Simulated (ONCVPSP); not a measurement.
**Po, ONCV: configuration errors across variants**

polonium, optimised norm-conserving Vanderbilt (ONCV), made with ONCVPSP 4.0.1 (PBEsol, fully relativistic). Core [Xe] 4f14 5d10, reference 6s1 6p5. Waves: 6s: rc 1.65 bohr, ncon 3, nbas 6, qcut 3.4 1/bohr, 1 projector; 6p: rc 2.45 bohr, ncon 4, nbas 7, qcut 4 1/bohr, 2 projectors, debl 2.7 Ha. Local part: polynomial inside 1.60 bohr (lpopt 5, dvloc0 0 Ha). Core correction: polynomial model core, fcfact 0.45.

Open shells are filled in proportion to 2j + 1.

All-electron excitation energies from the reference (eV): (1) 6s2 6p4 -11.202; (2) 6s2 6p3 -1.776; (3) 6s2 6p2 15.477; (4) 6s2 6p1 41.284.

1 further variants failed, have other tests or another functional or relativity, and are left out.

A true bound ghost makes a file unfit for plane-wave use even where its test errors are small: the radial tests pick states by their node count and pass the ghost by.

Errors AE − PS in meV (a dash: test not solved or not reliable):

| change | (1) | (2) | (3) | (4) | bound ghosts | GHOST(+) flags above zero |
| --- | --- | --- | --- | --- | --- | --- |
| base | -23 | -12 | -24 | -102 | s | p3/2, p1/2 |
| all radii but the core radius scaled by about 1.25 (s 2.06, p 3.06 bohr); local potential polynomial inside 2.00 bohr (lpopt 5, dvloc0 0 Ha) | -15 | -11 | -39 | -152 | s | p3/2 |
| p: nbas 8 | -21 | -11 | -23 | -105 | s | p3/2, p1/2 |
| local potential polynomial inside 1.65 bohr (lpopt 5, dvloc0 3 Ha) | – | -11 | -23 | -88 | s | p3/2, p1/2 |

(1) Give the same row for: s: qcut 3; p: qcut 3.5.

Results:

(1) -21, -10, -23, -107; bound ghosts: s; GHOST(+) flags above zero: p3/2, p1/2.

Time and hardware: 5 timed runs behind this took 7.9 to 8.6 s of wall time each (median 8.1 s), on one thread (processor not recorded).
